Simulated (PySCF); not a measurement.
Several orderings of computed values.

All species are isolated and taken at one optimised geometry, non-relativistic unless stated; the electronic structure was computed with PySCF and density fitting.

The conformers computed, where there is a choice (atom-mapped SMILES and torsion angles):
- `[CH3:1][CH:2]([CH3:3])[Si:4]([NH2:5])([NH2:6])[OH:7]`: C1–C2–Si4–N5 -178°, H–N5–Si4–C2 179°, H–N5–Si4–C2 47°, H–N6–Si4–C2 55°, H–N6–Si4–C2 -172°, H–O7–Si4–C2 65°
- `[CH3:1][NH:2][Si@@H:3]([OH:4])[N:5]([CH3:6])[CH3:7]`: C1–N2–Si3–O4 55°, N2–Si3–N5–C6 -158°, H–O4–Si3–N2 53°
- `[F:1][CH2:2][SiH2:3][PH3+:4]`: F1–C2–Si3–P4 0°
- `[CH3:1][CH2:2][O:3][Si:4]([CH3:5])([NH2:6])[NH2:7]`: C1–C2–O3–Si4 88°, C2–O3–Si4–C5 -162°, H–N6–Si4–O3 68°, H–N6–Si4–O3 -159°, H–N7–Si4–O3 179°, H–N7–Si4–O3 44°

The conformers of `O=C(O)[Si@@H]1CC[SiH2]O1` aren't listed.

Question: Rank by electronic spatial extent ⟨r²⟩ about the centre of nuclear charge, highest first (CAM-B3LYP/def2-SVPD at GFN2-xTB geometries).
A. `Cc1ncpc(C)c1Cl`
B. `CN[Si@@H](O)N(C)C`
C. `C=C1C[C@@H](C#N)[SiH2]1`
D. `CC(C)[Si](N)(N)O`

Answer: A (1565 bohr²), B (1131 bohr²), D (1015 bohr²), C (970 bohr²).

Question: Give the two extremes of that set in Å².

Answer: `C=C1C[C@@H](C#N)[SiH2]1`: 272 Å²; `Cc1ncpc(C)c1Cl`: 438 Å².

Question: Rank by lowest singlet excitation, highest first (TDDFT CAM-B3LYP/def2-SVPD at GFN2-xTB geometries).
A. `FC[SiH2][PH3+]`
B. `CC(C)[Si](N)(N)O`
C. `CCO[Si](C)(N)N`
D. `[Si@H]1(CC[SiH2]O1)C(=O)O`
E. `C1CCPC1`
F. `N(C)([Si@H](O)NC)C`
G. `n1cpc(c(Cl)c1C)C`

Answer: A (6.98 eV), B (6.55 eV), C (6.45 eV), E (6.21 eV), F (5.96 eV), D (4.91 eV), G (4.06 eV).

Question: Give the two extremes of that set as wavelengths.

Answer: `Cc1ncpc(C)c1Cl`: 305 nm; `FC[SiH2][PH3+]`: 178 nm.

Question: Rank by lowest triplet excitation (Tamm–Dancoff), highest first (TDA CAM-B3LYP/def2-SVPD at GFN2-xTB geometries).
A. `FC[SiH2][PH3+]`
B. `Cc1ncpc(C)c1Cl`
C. `C1CCPC1`
D. `CCO[Si](C)(N)N`
E. `CN[Si@@H](O)N(C)C`

Answer: A (6.49 eV), D (6.14 eV), E (5.83 eV), C (5.28 eV), B (3.12 eV).

Question: Rank by static isotropic polarisability, highest first (CAM-B3LYP/def2-SVPD at GFN2-xTB geometries).
A. `CCO[Si](C)(N)N`
B. `C=C1C[C@@H](C#N)[SiH2]1`
C. `Clc1c(C)ncpc1C`
D. `FC[SiH2][PH3+]`

Answer: C (115.4 au), B (86.4 au), A (80.9 au), D (58.9 au).

Question: By how much do the two ends of that ranking differ?

Answer: By 56.5 au, between `Cc1ncpc(C)c1Cl` and `FC[SiH2][PH3+]`.

Question: Rank by dipole moment, lowest first (CAM-B3LYP/def2-SVPD at GFN2-xTB geometries).
A. `C=C1C[C@@H](C#N)[SiH2]1`
B. `Cc1c(c(pcn1)C)Cl`
C. `CC(C)[Si](N)(N)O`
D. `N(C)(C)[Si@@H](NC)O`
E. `C1CPCC1`

Answer: C (0.45 D), B (1.04 D), E (1.50 D), D (1.70 D), A (4.65 D).

Question: By how much do the two ends of that ranking differ?

Answer: By 4.20 D, between `C=C1C[C@@H](C#N)[SiH2]1` and `CC(C)[Si](N)(N)O`.

Question: Rank by smallest rotational constant, lowest first (GFN2-xTB).
A. `Cc1c(Cl)c(C)ncp1`
B. `CCO[Si](C)(N)N`
C. `C=C1C[C@@H](C#N)[SiH2]1`
D. `N([Si@@H](O)N(C)C)C`
E. `CC1CPC1`
F. `CC([Si](N)(N)O)C`
G. `C1CCPC1`
H. `FC[SiH2][PH3+]`

Answer: A (0.694 GHz), D (1.116 GHz), C (1.248 GHz), B (1.367 GHz), F (1.459 GHz), H (2.206 GHz), E (2.356 GHz), G (2.736 GHz).

Time and hardware: 9 timed runs behind this (inputs of 11 to 19 atoms) took 15 s to 2.6 min of wall time each (median 70 s), on one thread of various Arm Neoverse and Intel Xeon processors (where recorded). Some hosts were shared with other jobs.
